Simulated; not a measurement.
Trial structure: C4H5Si (intended: SMILES C1=C[SiH]C=C1), positions of Si3 and C4 exchanged.

```xyz
10

C     -0.3654    -1.1487    -0.0327
C      0.9710    -0.9076    -0.2321
Si    -0.5626     1.2122     0.1833
C      1.2156     0.9052    -0.1219
C     -1.1899    -0.0075     0.1916
H     -0.7860    -2.1417    -0.0484
H      1.6832    -1.6954    -0.4048
H      2.3761     1.7658    -0.2283
H     -1.0901     2.1367     0.3405
H     -2.2517    -0.1190     0.3527
```
Charge 0, spin multiplicity 2.

Calculation: PBE0/def2-TZVP, unrestricted.

After 19 energy evaluations the energy has fallen by 240.3 kcal/mol and it is the intended molecule with like atoms exchanged. Against the start: Newly counted as bonds: C2–C4 (1.83 → 1.36 Å), C4–H8 (1.45 → 1.08 Å). The end point (Cs): minimum.

Final geometry:
```xyz
10

C     -0.3784    -1.1306    -0.0078
C      0.9855    -0.6446    -0.1867
Si    -0.4902     1.3839     0.0220
C      1.1776     0.7038    -0.1601
C     -1.3559    -0.1989     0.1722
H     -0.5778    -2.1979    -0.0298
H      1.7944    -1.3526    -0.3409
H      2.1418     1.1711    -0.2956
H     -0.8976     2.7129     0.5264
H     -2.3992    -0.4470     0.3001
```

At the end point <S²> = 0.76. Bonds are judged by distance (1.2 times the sum of covalent radii, 1.32 for bridging hydrogen, 1.5 where pieces are held stiffly; atoms across a flat four-ring of two O, N, S or halogen bridges, and doubly bridged s-block atoms, are not joined).
